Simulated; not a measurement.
Someone proposes this structure and relaxes it. LiO4, start arrangement: zigzag chain, atoms in the order Li-O-O-O-O.

```xyz
5

Li    -0.3055     0.0000    -2.6580
O      0.4583     0.0000    -1.3290
O     -0.3055     0.0000     0.0000
O      0.4583     0.0000     1.3290
O     -0.3055     0.0000     2.6580
```
Charge 0, spin multiplicity 2.

Question: Does this structure survive relaxation with B3LYP (VWN5)-D3(BJ)/def2-TZVP, unrestricted as run, and what comes out?

Answer: After 51 energy evaluations the energy has fallen by 286.6 kJ/mol and it ends as a complex of LiO2 + O2 (closest contact O3···O4 3.0 Å). Against the start: No longer counted as bonds: O3–O4 (1.53 → 3.04 Å). The end point (C2v): very flat minimum (lowest mode 15 cm⁻¹; its symmetry is not resolved).

Final geometry:
```xyz
5

Li    -0.3217    -0.0317    -3.2479
O     -0.1630    -0.0055    -1.6486
O     -0.0330     0.0123    -0.3473
O      0.8412     0.1543     2.5635
O     -0.3234    -0.1293     2.6803
```

Another start of this set ends 97.8 kJ/mol lower at this level (planar, 6 bonds (1 Li with 4 neighbours, 4 O with 2 neighbours); C2v). <S²> is 1.76 against 0.75 for a pure state, so the energy is that of a mixture of spin states. The multiplicity was held at 2; other spin states were not compared, and one may lie lower. Which piece holds the spin is not read from the run. Distances between the pieces and their soft modes are only loosely converged. Bonds are judged by distance (1.2 times the sum of covalent radii, 1.32 for bridging hydrogen, 1.5 where pieces are held stiffly; atoms across a flat four-ring of two O, N, S or halogen bridges, and doubly bridged s-block atoms, are not joined).

The first relaxation and Hessian took very roughly 30 core-minutes.
